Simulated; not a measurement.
Reactions of CH5F3Si2 (`F[SiH2]C[SiH](F)F`).

Isolated molecules relaxed with PBE0-D4/def2-TZVP; ΔE leaves out vibrations. CCSD(T)/CBS adds triple-zeta CCSD(T) − MP2 to the extrapolated MP2 energy (def2 sets, frozen cores). This one scheme is used for every species. For Ge outer-core shells are correlated without core-valence functions, which leaves a few kJ/mol of doubt a bond. Scalar relativity is left out up to krypton. One conformer a species, not always the lowest.

Problem. Order these by ΔE at CCSD(T)/CBS, lowest first. (Estimate.)
A. `F[SiH2]C[SiH](F)F` + `O[SiH](O)S[SiH3]` → `F[SiH](F)S[SiH3]` + `O[SiH](O)C[SiH2]F`
B. `F[SiH2]C[SiH](F)F` + `C=C[SiH2]S` → `C=C[SiH2]S[SiH](F)F` + `C[SiH2]F`
C. `F[SiH2]C[SiH](F)F` + `[ZnH][O][GeH3]` → `F[SiH2][O][ZnH]` + `F[SiH](F)[CH2][GeH3]`
D. `F[SiH2]C[SiH](F)F` + `C#N` → `N#C[SiH](F)F` + `C[SiH2]F`
E. `F[SiH2]C[SiH](F)F` + `CC[SiH2]O` → `CC[SiH2][SiH2]F` + `OC[SiH](F)F`
F. `F[SiH2]C[SiH](F)F` + H₂S → `F[SiH2]CS` + `F[SiH2]F`
G. `F[SiH2]C[SiH](F)F` + H₂O → `OC[SiH2]F` + `F[SiH2]F`

Solution. C (-23.0 kcal/mol), B (-13.5 kcal/mol), D (-3.3 kcal/mol), A (-0.2 kcal/mol), F (+18.6 kcal/mol), G (+33.9 kcal/mol), E (+56.7 kcal/mol).

Largest T1 diagnostic: 0.016, for `[ZnH][O][GeH3]`.

Wall times of runs on species here: PBE0-D4/def2-TZVP vibrational analysis (14 runs), 0.8 s to 3.6 min each. They ran on 2 to 4 threads of various AMD EPYC, Arm Neoverse and Intel Xeon processors (where recorded). Some shared hosts; development build.
